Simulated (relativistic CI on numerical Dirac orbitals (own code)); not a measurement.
What each ingredient does to the levels of Db⁶³⁺

Base calculation: Dirac-Coulomb-Breit CI, orbitals from a KLI potential per configuration, QED by a radiative potential, unscaled Slater integrals.

Configurations in the expansion (outside the closed core [Ar] 3d10): 4s2 4p6 4d6, 4s2 4p6 4d5 4f, 4s2 4p5 4d7, 4s2 4p5 4d6 4f, 4s 4p6 4d7, 4s 4p6 4d6 4f, 4s2 4p6 4d5 5s, 4s2 4p6 4d4 4f 5s, 4s2 4p6 4d5 5d, 4s2 4p6 4d5 6s, 4s 4p6 4d6 5s, 4p6 4d8, 4p5 4d9, 4p5 4d8 4f, 4s2 4p6 4d4 5s2, 4s2 4p6 4d3 4f 5s2, 4s2 4p5 4d4 4f 5s2, 4s 4p6 4d4 4f 5s2. Double excitations out of closed p, d and f shells are left out; levels of such configurations are missing from the list, as are those of other unlisted configurations, and high levels can miss mixing partners.

Variants: (1) one mean potential for all configurations; (2) only the first configuration. Shifts of the energy above 4s2 4p6 4d6 3F_4, in eV, for the lowest level and the first level of each name with at least 55 % of one term (blank where a level changes its place among those of its configuration and J or its character, or is not in the variant):

| Level | Base | Δ(1) | Δ(2) |
| --- | --- | --- | --- |
| 4s2 4p6 4d6 3F_4 | 0.000 | 0.000 | 0.000 |
| 4s2 4p6 4d6 3P_0 | 20.259 | 0.000 | -1.136 |
| 4s2 4p6 4d6 3G_5 | 112.487 | +0.002 | +0.270 |
| 4s2 4p6 4d6 3H_6 | 112.518 | +0.002 | +0.482 |
| 4s2 4p6 4d6 3P_1 | 128.814 | +0.002 | -0.468 |
| 4s2 4p6 4d6 3F_3 | 129.633 | +0.002 | -0.367 |
| 4s2 4p6 4d6 5D_2 | 217.585 | +0.003 | -0.376 |
| 4s2 4p6 4d6 5D_0 | 219.521 | +0.003 | -0.781 |
| 4s2 4p6 4d6 3H_5 | 224.318 | +0.004 | +0.025 |
| 4s2 4p6 4d6 1I_6 | 226.529 | +0.004 | +0.218 |
| 4s2 4p6 4d6 1S_0 | 268.480 | +0.003 | -1.501 |
| 4s2 4p5 4d7 3P°_0 | 407.326 | -0.254 |  |

At this charge energies of transitions that change n are usually good to better than 1 %, and those within a shell (Δn = 0) to a few per cent.

Ionisation energy from the two ground configurations alone: base 4325.47 eV. The NIST ASD value (theoretical) is 4326 eV.

LS names give the leading component of a level, which can be under half, so a name can repeat, a term be missing and a line seem to break the LS rules.

Time and hardware: 3 timed runs behind this needed 0.12 to 13 s of wall time each, on one thread of Intel Xeon Platinum 8375C (Ice Lake). The hosts were shared with other jobs, which can slow a run.
